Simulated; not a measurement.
All-electron atom: Md32+ in [Xe] 4f14 5d1 (the NIST ground configuration). Calculated with a radial shooting solver on a logarithmic mesh with Libxc functionals: non-relativistic Kohn-Sham, TPSS, spin-polarised, spherical densities, point nucleus; open shells are filled with parallel spins first (spin-orbit coupling, left out, can overturn this in heavy ions); meta-GGA in the generalised Kohn-Sham scheme; relativity is left out, which matters for an element this heavy.

Unscreened Slater integrals over Kohn-Sham orbitals (hartree). They are taken over the spin-up orbitals.

integral,value
"F0(5d,5d)",1.4287
"F2(5d,5d)",0.75872
"F4(5d,5d)",0.52716
"F0(5d,5p)",1.4493
"F2(5d,5p)",0.77428
"G1(5d,5p)",0.98136
"G3(5d,5p)",0.63096
"F0(5d,5s)",1.4601
"G2(5d,5s)",0.76807
"F0(5d,4f)",1.7802
"F2(5d,4f)",0.54217
"F4(5d,4f)",0.27574
"G1(5d,4f)",0.15146
"G3(5d,4f)",0.16517
"G5(5d,4f)",0.14113
"F0(5p,5p)",1.4719
"F2(5p,5p)",0.79464
"F0(5p,5s)",1.4834
"G1(5p,5s)",1.0284
"F0(5p,4f)",1.8160
"F2(5p,4f)",0.56888
"G2(5p,4f)",0.15708
"G4(5p,4f)",0.15198
"F0(5s,5s)",1.4954
"F0(5s,4f)",1.8364
"G3(5s,4f)",0.15807
"F0(4f,4f)",3.1358
"F2(4f,4f)",1.6540
"F4(4f,4f)",1.0774
"F6(4f,4f)",0.78755

Derived for the open shells (J is the average intra-shell exchange parameter used in DFT+U). 5d: Racah B = F2/49 - 5 F4/441 = 0.009507 hartree, C = 35 F4/441 = 0.04184 hartree, C/B = 4.40, F4/F2 = 0.695, J = (F2 + F4)/14 = 0.09185 hartree.

The run behind this needed 0.18 s of wall time on one thread (processor not recorded).
